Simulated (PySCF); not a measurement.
C$_{3}$H$_{10}$AlCl$_{2}$N, singlet, geometry from GFN2-xTB (such geometries of metal compounds can be far from the true shape), with bond 13-7 at 1.4 times its length; CASSCF(4,4)/STO-3G in PySCF.

Input for PySCF:
```python
from pyscf import gto, scf, mcscf
import numpy

mol = gto.M(
    atom='''
Al   -0.607942   -0.126563    0.668278
H    -1.275536   -1.503789    0.832744
Cl    0.760711    0.340590    2.123013
Cl   -1.842951    1.342491   -0.055829
C     1.447482   -1.738560   -0.596452
N     0.590786   -0.628755   -0.995097
C     1.400901    0.496724   -1.445633
C    -0.302550   -1.065140   -2.060944
H     2.021703   -2.124623   -1.444293
H     0.826973   -2.534938   -0.186838
H     2.130994   -1.407211    0.183000
H     0.746368    1.324538   -1.718210
H     2.264153    0.114409   -2.652998
H     2.046088    0.824400   -0.630555
H     0.257308   -1.445676   -2.920805
H    -0.954136   -1.849559   -1.677336
H    -0.926440   -0.230697   -2.375574
''',
    basis='sto-3g',
    charge=0,
    spin=0,
    verbose=4,
)

mf = scf.RHF(mol)
mf.kernel()
mc = mcscf.CASSCF(mf, 4, 4)
mc.fix_spin_(ss=0.0)
mc.kernel()
occ = numpy.linalg.eigvalsh(mc.fcisolver.make_rdm1(mc.ci, mc.ncas, mc.nelecas))[::-1]
ss = mc.fcisolver.spin_square(mc.ci, mc.ncas, mc.nelecas)[0]
print('natural occupations', occ.round(4), ' <S^2>', round(ss, 4))
```

What the program printed (banner, timings and long lists left out):

```
PySCF version 2.14.0

[INPUT] verbose = 4
[INPUT] num. atoms = 17
[INPUT] num. electrons = 82
[INPUT] charge = 0
[INPUT] spin (= nelec alpha-beta = 2S) = 0
[INPUT] symmetry False subgroup None
[INPUT] Mole.unit = angstrom
[INPUT] Symbol           X                Y                Z      unit          X                Y                Z       unit  Magmom
[...]
nuclear repulsion = 557.367229553328
number of shells = 37
number of NR pGTOs = 171
number of NR cGTOs = 57
basis = sto-3g
ecp = {}

******** <class 'pyscf.scf.hf.RHF'> ********
method = RHF
initial guess = minao
damping factor = 0
level_shift factor = 0
DIIS = <class 'pyscf.scf.diis.CDIIS'>
diis_start_cycle = 1
diis_space = 8
diis_damp = 0
SCF conv_tol = 1e-09
SCF conv_tol_grad = None
SCF max_cycles = 50
direct_scf = True
direct_scf_tol = 1e-13
Set gradient conv threshold to 3.16228e-05
Initial guess from minao.
init E= -1320.10648160619
[...]
cycle= 1 E= -1320.04424323365  delta_E= 0.0622  |g|= 0.352  |ddm|= 4.59
[...]
cycle= 2 E= -1320.10335537339  delta_E= -0.0591  |g|= 0.0961  |ddm|= 0.748
[...]
cycle= 3 E= -1320.10706070034  delta_E= -0.00371  |g|= 0.0271  |ddm|= 0.167
[...]
cycle= 4 E= -1320.10748196755  delta_E= -0.000421  |g|= 0.00621  |ddm|= 0.0652
[...]
cycle= 5 E= -1320.10750006614  delta_E= -1.81e-05  |g|= 0.00146  |ddm|= 0.0116
[...]
cycle= 6 E= -1320.10750158609  delta_E= -1.52e-06  |g|= 0.000321  |ddm|= 0.00403
[...]
cycle= 7 E= -1320.10750164204  delta_E= -5.59e-08  |g|= 5.71e-05  |ddm|= 0.000725
[...]
cycle= 8 E= -1320.10750164403  delta_E= -1.99e-09  |g|= 9.9e-06  |ddm|= 0.000144
[...]
cycle= 9 E= -1320.10750164409  delta_E= -5.91e-11  |g|= 2.11e-06  |ddm|= 2.27e-05
[...]
Extra cycle  E= -1320.10750164409  delta_E= -4.09e-12  |g|= 7.24e-07  |ddm|= 4.79e-06
converged SCF energy = -1320.10750164409

******** <class 'pyscf.mcscf.mc1step.CASSCF'> ********
CAS (2e+2e, 4o), ncore = 39, nvir = 14
max_cycle_macro = 50
max_cycle_micro = 4
conv_tol = 1e-07
conv_tol_grad = None
orbital rotation max_stepsize = 0.02
orbital rotation threshold for CI restart = 0.01
augmented hessian ah_max_cycle = 30
augmented hessian ah_conv_tol = 1e-12
augmented hessian ah_linear dependence = 1e-14
augmented hessian ah_level shift = 1e-08
augmented hessian ah_start_tol = 2.5
augmented hessian ah_start_cycle = 3
augmented hessian ah_grad_trust_region = 3
kf_trust_region = 3
kf_interval = 4
ci_response_space = 4
ci_grad_trust_region = 3
with_dep4 0
natorb = False
canonicalization = True
sorting_mo_energy = False
ao2mo_level = 2
internal_rotation = False
******** <class 'pyscf.fci.addons.SpinPenaltyFCISolver'> ********
max. cycles = 50
conv_tol = 1e-08
davidson only = True
linear dependence = 1e-12
level shift = 0.001
max iter space = 12
nroots = 1
pspace_size = 400
spin = None
CASCI E = -1320.10786106985  S^2 = 0.0000000
Set conv_tol_grad to 0.000316228
macro iter   1 ( 12 JK    3 micro), CASSCF E = -1320.10845150839  dE = -5.90438541e-04  S^2 = 0.0000000
               |grad[o]|=0.00134  |grad[c]|=0.00244  |ddm|=0.0271  |maxRot[o]|=0.114
macro iter   2 ( 21 JK    4 micro), CASSCF E = -1320.11465810141  dE = -6.20659302e-03  S^2 = 0.0000000
               |grad[o]|=0.0032  |grad[c]|=0.014  |ddm|=0.0542  |maxRot[o]|=0.309
macro iter   3 ( 21 JK    4 micro), CASSCF E = -1320.12062414287  dE = -5.96604146e-03  S^2 = 0.0000000
               |grad[o]|=0.0114  |grad[c]|=0.0185  |ddm|=0.0123  |maxRot[o]|=0.204
macro iter   4 ( 21 JK    4 micro), CASSCF E = -1320.12236984147  dE = -1.74569860e-03  S^2 = 0.0000000
               |grad[o]|=0.00814  |grad[c]|=0.00582  |ddm|=0.00306  |maxRot[o]|=0.0931
macro iter   5 ( 12 JK    3 micro), CASSCF E = -1320.12285482828  dE = -4.84986810e-04  S^2 = 0.0000000
               |grad[o]|=0.00425  |grad[c]|=0.0123  |ddm|=0.000396  |maxRot[o]|=0.074
macro iter   6 ( 12 JK    3 micro), CASSCF E = -1320.12287326448  dE = -1.84361977e-05  S^2 = 0.0000000
               |grad[o]|=0.00122  |grad[c]|=0.0063  |ddm|=6.07e-05  |maxRot[o]|=0.0574
macro iter   7 ( 12 JK    3 micro), CASSCF E = -1320.12288107314  dE = -7.80866003e-06  S^2 = 0.0000000
               |grad[o]|=0.000892  |grad[c]|=0.00349  |ddm|=0.000141  |maxRot[o]|=0.0607
macro iter   8 ( 12 JK    3 micro), CASSCF E = -1320.12288476341  dE = -3.69027589e-06  S^2 = 0.0000000
               |grad[o]|=0.000709  |grad[c]|=0.0131  |ddm|=0.000109  |maxRot[o]|=0.073
macro iter   9 ( 17 JK    4 micro), CASSCF E = -1320.12288712585  dE = -2.36243955e-06  S^2 = 0.0000000
               |grad[o]|=0.000633  |grad[c]|=0.00414  |ddm|=0.00111  |maxRot[o]|=0.0799
macro iter  10 ( 12 JK    3 micro), CASSCF E = -1320.12288834922  dE = -1.22336405e-06  S^2 = 0.0000000
               |grad[o]|=0.000517  |grad[c]|=0.00501  |ddm|=0.000148  |maxRot[o]|=0.0919
macro iter  11 (  7 JK    2 micro), CASSCF E = -1320.12288938494  dE = -1.03572665e-06  S^2 = 0.0000000
               |grad[o]|=0.000462  |grad[c]|=0.00228  |ddm|=0.000169  |maxRot[o]|=0.0595
macro iter  12 (  7 JK    2 micro), CASSCF E = -1320.12288990863  dE = -5.23689778e-07  S^2 = 0.0000000
               |grad[o]|=0.000413  |grad[c]|=0.00445  |ddm|=0.000124  |maxRot[o]|=0.069
macro iter  13 (  7 JK    2 micro), CASSCF E = -1320.12289111256  dE = -1.20392588e-06  S^2 = 0.0000000
               |grad[o]|=0.000403  |grad[c]|=0.00722  |ddm|=0.000176  |maxRot[o]|=0.0698
macro iter  14 (  7 JK    2 micro), CASSCF E = -1320.12289316340  dE = -2.05084325e-06  S^2 = 0.0000000
               |grad[o]|=0.000395  |grad[c]|=0.00328  |ddm|=0.000382  |maxRot[o]|=0.0554
macro iter  15 (  7 JK    2 micro), CASSCF E = -1320.12289738140  dE = -4.21800314e-06  S^2 = 0.0000000
               |grad[o]|=0.000388  |grad[c]|=0.00193  |ddm|=0.00095  |maxRot[o]|=0.0699
macro iter  16 (  7 JK    2 micro), CASSCF E = -1320.12290522579  dE = -7.84438930e-06  S^2 = 0.0000000
               |grad[o]|=0.000381  |grad[c]|=0.00221  |ddm|=0.0016  |maxRot[o]|=0.0699
[...]
               |grad[o]|=0.000453  |grad[c]|=0.0117  |ddm|=0.00135  |maxRot[o]|=0.0698
macro iter  22 (  7 JK    2 micro), CASSCF E = -1320.12304916895  dE = -2.64874730e-05  S^2 = 0.0000000
               |grad[o]|=0.000451  |grad[c]|=0.00732  |ddm|=0.00103  |maxRot[o]|=0.0698
macro iter  23 (  7 JK    2 micro), CASSCF E = -1320.12307151349  dE = -2.23445415e-05  S^2 = 0.0000000
               |grad[o]|=0.000422  |grad[c]|=0.00229  |ddm|=0.000965  |maxRot[o]|=0.0698
macro iter  24 (  7 JK    2 micro), CASSCF E = -1320.12308860994  dE = -1.70964533e-05  S^2 = 0.0000000
               |grad[o]|=0.000391  |grad[c]|=0.00207  |ddm|=0.00137  |maxRot[o]|=0.0685
macro iter  25 ( 12 JK    3 micro), CASSCF E = -1320.12309848305  dE = -9.87311205e-06  S^2 = 0.0000000
               |grad[o]|=0.000255  |grad[c]|=0.0169  |ddm|=0.00133  |maxRot[o]|=0.108
macro iter  26 (  7 JK    2 micro), CASSCF E = -1320.12311031216  dE = -1.18291061e-05  S^2 = 0.0000000
               |grad[o]|=0.000331  |grad[c]|=0.00383  |ddm|=0.000574  |maxRot[o]|=0.0548
macro iter  27 ( 12 JK    3 micro), CASSCF E = -1320.12313635228  dE = -2.60401189e-05  S^2 = 0.0000000
               |grad[o]|=0.000262  |grad[c]|=0.0124  |ddm|=0.00147  |maxRot[o]|=0.149
macro iter  28 ( 12 JK    3 micro), CASSCF E = -1320.12316771329  dE = -3.13610119e-05  S^2 = 0.0000000
               |grad[o]|=0.000317  |grad[c]|=0.0179  |ddm|=0.00157  |maxRot[o]|=0.128
macro iter  29 ( 12 JK    3 micro), CASSCF E = -1320.12321307759  dE = -4.53642986e-05  S^2 = 0.0000000
               |grad[o]|=0.000451  |grad[c]|=0.0179  |ddm|=0.00134  |maxRot[o]|= 0.11
macro iter  30 (  7 JK    2 micro), CASSCF E = -1320.12327036683  dE = -5.72892470e-05  S^2 = 0.0000000
               |grad[o]|=0.000481  |grad[c]|=0.0114  |ddm|=0.000924  |maxRot[o]|=0.0652
macro iter  31 (  7 JK    2 micro), CASSCF E = -1320.12335516425  dE = -8.47974161e-05  S^2 = 0.0000000
               |grad[o]|=0.000494  |grad[c]|=0.0117  |ddm|=0.00198  |maxRot[o]|=0.0699
macro iter  32 (  7 JK    2 micro), CASSCF E = -1320.12346748148  dE = -1.12317234e-04  S^2 = 0.0000000
               |grad[o]|=0.000555  |grad[c]|=0.00805  |ddm|=0.00333  |maxRot[o]|=0.0698
macro iter  33 (  7 JK    2 micro), CASSCF E = -1320.12361393915  dE = -1.46457663e-04  S^2 = 0.0000000
               |grad[o]|=0.00068  |grad[c]|=0.00287  |ddm|=0.00419  |maxRot[o]|=0.0698
macro iter  34 (  7 JK    2 micro), CASSCF E = -1320.12382890977  dE = -2.14970624e-04  S^2 = 0.0000000
               |grad[o]|=0.000915  |grad[c]|=0.00845  |ddm|=0.00561  |maxRot[o]|=0.0698
macro iter  35 (  7 JK    2 micro), CASSCF E = -1320.12401273868  dE = -1.83828906e-04  S^2 = 0.0000000
               |grad[o]|=0.00138  |grad[c]|=0.00178  |ddm|=0.00398  |maxRot[o]|=0.0544
macro iter  36 (  7 JK    2 micro), CASSCF E = -1320.12411709309  dE = -1.04354417e-04  S^2 = 0.0000000
               |grad[o]|=0.00188  |grad[c]|=0.00349  |ddm|=0.00404  |maxRot[o]|=0.0699
macro iter  37 (  7 JK    2 micro), CASSCF E = -1320.12431437902  dE = -1.97285922e-04  S^2 = 0.0000000
               |grad[o]|=0.00217  |grad[c]|=0.00215  |ddm|=0.00434  |maxRot[o]|=0.0699
macro iter  38 (  7 JK    2 micro), CASSCF E = -1320.12463223198  dE = -3.17852965e-04  S^2 = 0.0000000
               |grad[o]|=0.00273  |grad[c]|=0.00228  |ddm|=0.00487  |maxRot[o]|=0.0699
macro iter  39 (  7 JK    2 micro), CASSCF E = -1320.12510135694  dE = -4.69124961e-04  S^2 = 0.0000000
               |grad[o]|=0.00365  |grad[c]|=0.00315  |ddm|=0.00569  |maxRot[o]|=0.0699
macro iter  40 (  7 JK    2 micro), CASSCF E = -1320.12575004595  dE = -6.48689010e-04  S^2 = 0.0000000
               |grad[o]|=0.005  |grad[c]|=0.00327  |ddm|=0.00692  |maxRot[o]|=0.0699
macro iter  41 (  7 JK    2 micro), CASSCF E = -1320.12657302735  dE = -8.22981393e-04  S^2 = 0.0000000
               |grad[o]|=0.00674  |grad[c]|=0.00257  |ddm|=0.0086  |maxRot[o]|=0.0698
macro iter  42 (  7 JK    2 micro), CASSCF E = -1320.12748484755  dE = -9.11820204e-04  S^2 = 0.0000000
               |grad[o]|=0.00845  |grad[c]|=0.00268  |ddm|=0.0104  |maxRot[o]|=0.0698
macro iter  43 (  7 JK    2 micro), CASSCF E = -1320.12826594430  dE = -7.81096754e-04  S^2 = 0.0000000
               |grad[o]|=0.00903  |grad[c]|=0.00496  |ddm|=0.0111  |maxRot[o]|=0.0698
macro iter  44 ( 16 JK    4 micro), CASSCF E = -1320.12699746078  dE =  1.26848353e-03  S^2 = 0.0000000
               |grad[o]|=0.00672  |grad[c]|=0.0277  |ddm|=0.00694  |maxRot[o]|=0.113
macro iter  45 ( 21 JK    4 micro), CASSCF E = -1320.12710571606  dE = -1.08255282e-04  S^2 = 0.0000000
               |grad[o]|=0.0057  |grad[c]|=0.00746  |ddm|=0.00206  |maxRot[o]|=0.0102
macro iter  46 (  7 JK    2 micro), CASSCF E = -1320.12772188331  dE = -6.16167254e-04  S^2 = 0.0000000
               |grad[o]|=0.00452  |grad[c]|=0.00183  |ddm|=0.00363  |maxRot[o]|=0.0383
macro iter  47 (  7 JK    2 micro), CASSCF E = -1320.12835147583  dE = -6.29592518e-04  S^2 = 0.0000000
               |grad[o]|=0.00379  |grad[c]|=0.00193  |ddm|=0.00599  |maxRot[o]|=0.0517
macro iter  48 ( 15 JK    4 micro), CASSCF E = -1320.12752742710  dE =  8.24048730e-04  S^2 = 0.0000000
               |grad[o]|=0.00334  |grad[c]|=0.016  |ddm|=0.00449  |maxRot[o]|=0.0943
macro iter  49 ( 21 JK    4 micro), CASSCF E = -1320.12779817166  dE = -2.70744559e-04  S^2 = 0.0000000
               |grad[o]|=0.00455  |grad[c]|=0.00624  |ddm|=0.000597  |maxRot[o]|=0.0228
macro iter  50 ( 21 JK    4 micro), CASSCF E = -1320.12782667469  dE = -2.85030267e-05  S^2 = 0.0000000
               |grad[o]|=0.00341  |grad[c]|=0.00727  |ddm|=0.00273  |maxRot[o]|=0.00697
1-step CASSCF not converged,  50 macro (511 JK 128 micro) steps
CASSCF canonicalization
Density matrix diagonal elements [1.99438421 1.97577511 0.00581683 0.02402386]
CASSCF energy = -1320.12782667469
CASCI E = -1320.12782667469  E(CI) = -4.28508430888201  S^2 = 0.0000000
natural occupations [1.9945 1.9759 0.0244 0.0052]  <S^2> 0.0
```

The run did not converge; its last values are not results.
